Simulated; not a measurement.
Rb I, configuration [Kr] 5p(1/2: 1, 3/2: 0) (not the ground configuration).

All-electron calculation, Dirac Kohn-Sham, BLYP, spin-unpolarised, spherical densities, finite nucleus; Fermi nuclear charge, rms radius 4.2036 fm. Program: a radial shooting solver on a logarithmic mesh with Libxc functionals.

Energy parts (hartree):
part                       energy
total                 -2981.83298
kinetic                3066.86868
electron-nucleus      -7197.44140
Hartree                1249.97305
exchange-correlation   -101.23332

Orbitals (lengths in bohr, moments of r in powers of bohr; r(max) is where P^2 peaks):
1s1/2: occ. 2; eigenvalue (hartree) -552.4265; r(max) 0.02628; <r^2> 0.002187
2s1/2: occ. 2; eigenvalue (hartree) -73.82090; r(max) 0.1497; <r^2> 0.03723
2p1/2: occ. 2; eigenvalue (hartree) -66.97064; r(max) 0.1173; <r^2> 0.02845
2p3/2: occ. 4; eigenvalue (hartree) -64.73529; r(max) 0.1207; <r^2> 0.02987
3s1/2: occ. 2; eigenvalue (hartree) -10.98175; r(max) 0.4510; <r^2> 0.2997
3p1/2: occ. 2; eigenvalue (hartree) -8.52849; r(max) 0.4405; <r^2> 0.3064
3p3/2: occ. 4; eigenvalue (hartree) -8.19258; r(max) 0.4494; <r^2> 0.3189
3d3/2: occ. 4; eigenvalue (hartree) -3.89738; r(max) 0.3912; <r^2> 0.3358
3d5/2: occ. 6; eigenvalue (hartree) -3.84037; r(max) 0.3939; <r^2> 0.3406
4s1/2: occ. 2; eigenvalue (hartree) -1.21484; r(max) 1.258; <r^2> 2.409
4p1/2: occ. 2; eigenvalue (hartree) -0.64998; r(max) 1.405; <r^2> 3.351
4p3/2: occ. 4; eigenvalue (hartree) -0.61723; r(max) 1.434; <r^2> 3.509
5p1/2: occ. 1; eigenvalue (hartree) -0.04410; r(max) 5.913; <r^2> 57.92
5p3/2: occ. 0; eigenvalue (hartree) -0.04270; r(max) 6.030; <r^2> 60.03

The highest occupied level is 5p1/2 at -1.200 eV. The density falls to 0.001 e/bohr^3 at r = 3.95 bohr. Summed over all electrons, <r^2> = 89.60 bohr^2, which gives a Langevin (diamagnetic) susceptibility term of -71 x 10^-6 cm^3/mol.

Time and hardware: the calculation behind this took 0.16 s on one thread (processor not recorded).
